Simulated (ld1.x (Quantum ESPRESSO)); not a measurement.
# Building the RRKJ potential for Tc (LDA (PZ), scalar-relativistic).

Tc (Z = 43), norm-conserving RRKJ (Kleinman–Bylander form), made with ld1.x (Quantum ESPRESSO) 7.5 (LDA (PZ), scalar-relativistic). Core [Ar] 3d10 4s2, reference 4p6 4d5 5s2 5p0. Waves: 5s (bound): rc 2.45 bohr; 4p (bound): rc 1.95 bohr; 4f channel at 0.5 Ry: rc 2.00 bohr; 4d (bound): rc 1.70 bohr. Local part: the d channel. Core correction: none.

All-electron outer shells of the reference configuration (LDA (PZ), scalar-relativistic, ld1.x):

```json
{"shell": "3d", "level (eV)": "-250.19", "outermost node (bohr)": "–", "outermost maximum (bohr)": "0.31"}
{"shell": "4s", "level (eV)": "-73.39", "outermost node (bohr)": "0.50", "outermost maximum (bohr)": "0.95"}
{"shell": "4p", "level (eV)": "-45.40", "outermost node (bohr)": "0.51", "outermost maximum (bohr)": "1.03"}
{"shell": "4d", "level (eV)": "-6.81", "outermost node (bohr)": "0.50", "outermost maximum (bohr)": "1.27"}
{"shell": "5s", "level (eV)": "-5.27", "outermost node (bohr)": "1.28", "outermost maximum (bohr)": "2.72"}
{"shell": "5p", "level (eV)": "-1.53", "outermost node (bohr)": "1.45", "outermost maximum (bohr)": "3.63"}
```

(1) Does this generation succeed?

## Answers

(1) No. ld1.x (Quantum ESPRESSO) 7.5 stopped with "compute_chi: n is too large": the Bessel-function wave could not be built (negative determinant in compute_phi), and the routine for χ then failed on it.

Time and hardware: the calculation behind this lasted 0.13 s of wall time on one thread (processor not recorded).
